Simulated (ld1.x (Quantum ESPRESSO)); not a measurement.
Pseudopotential generation for calcium: ultrasoft, PBE, scalar-relativistic.

ld1.x (Quantum ESPRESSO) 7.5 was run on this input:

```
&input
   title='Ca', zed=20., rel=1, dft='PBE', iswitch=3,
   config='[Ar] 3d0 4s1.5 4p0',
   nld=3, rlderiv=3.70, eminld=-6.0, emaxld=5.0, deld=0.02
 /
 &inputp
   pseudotype=3, tm=.true., lloc=-1, rcloc=1.40,
   nlcc=.false.,
   which_augfun='PSQ', rmatch_augfun=1.15,
   file_pseudopw='Ca.UPF', file_wfcaegen='ae.wfc', file_wfcncgen='nc.wfc', file_beta='beta', file_chi='chi', file_wfcusgen='us.wfc'
 /
6
3S  1  0   2.00   0.00  1.50  1.85  0.0
4S  2  0   1.50   0.00  1.50  1.85  0.0
3P  2  1   6.00   0.00  2.10  2.30  0.0
4P  3  1   0.00   0.00  2.10  2.30  0.0
3D  3  2   0.00   0.00  2.65  3.40  0.0
3D  3  2   0.00   2.35  2.65  3.40  0.0
 &test
   configts(1)='3s2 3p6 3d0 4s1.5 4p0'
 /
```

Command:

```bash
ld1.x < Ca.in > Ca.out
```

Resulting log (shortened: banner, matrices, multipoles, cross overlaps and the repeated all-electron block are left out):

```
[... start of the log left out ...]

     normalization and overlap integrals

     s(1S/1S) =  1.000000  <r> =   0.0768  <r2> =    0.0079  r(max) =   0.0500
     s(2S/2S) =  1.000000  <r> =   0.3643  <r2> =    0.1572  r(max) =   0.2987
     s(2P/2P) =  1.000000  <r> =   0.3278  <r2> =    0.1330  r(max) =   0.2477
     s(3S/3S) =  1.000000  <r> =   1.1555  <r2> =    1.5410  r(max) =   0.9918
     s(3P/3P) =  1.000000  <r> =   1.2694  <r2> =    1.9011  r(max) =   1.0427
     s(3D/3D) =  1.000000  <r> =   2.1318  <r2> =    6.1417  r(max) =   1.2577
     s(4S/4S) =  1.000000  <r> =   3.7932  <r2> =   16.3878  r(max) =   3.2929
     s(4P/4P) =  1.000000  <r> =   4.8013  <r2> =   26.3909  r(max) =   4.0725

     ------------------------ End of All-electron run ------------------------

     --------------------- Generating US pseudopotential ---------------------

      Generating local potential from pseudized AE potential:
      Matching radius rcloc =   1.4000

      Local pseudo, rcloc= 1.390 Estimated cut-off energy=    12.58 Ry
      Wfc-us  3S rcutus= 1.830  Estimated cut-off energy=    15.98 Ry
      Wfc-us  4S rcutus= 1.830  Estimated cut-off energy=    32.36 Ry
      Wfc-us  3P rcutus= 2.292  Estimated cut-off energy=    16.26 Ry
      Wfc-us  4P rcutus= 2.292  Estimated cut-off energy=    30.88 Ry
      Wfc-us  3D rcutus= 3.419  Estimated cut-off energy=     9.95 Ry
      Wfc-us  3D rcutus= 3.419  Estimated cut-off energy=    13.71 Ry

     Q pseudized with Bessel functions
     Expected ecutrho=     294.0135 due to l1=  2   l2=  2

 %%%%%%%%%%%%%%%%%%%%%%%%%%%%%%%%%%%%%%%%%%%%%%%%%%%%%%%%%%%%%%%%%%%%%%%%%%%%%%
     Error in routine chargeps (1):
     negative rho
 %%%%%%%%%%%%%%%%%%%%%%%%%%%%%%%%%%%%%%%%%%%%%%%%%%%%%%%%%%%%%%%%%%%%%%%%%%%%%%

     stopping ...
```

The run stopped because the spherical valence density built from the smooth waves and the augmentation charge turned negative at some radius.

The run took about 0.1 s on one core of a shared server CPU.
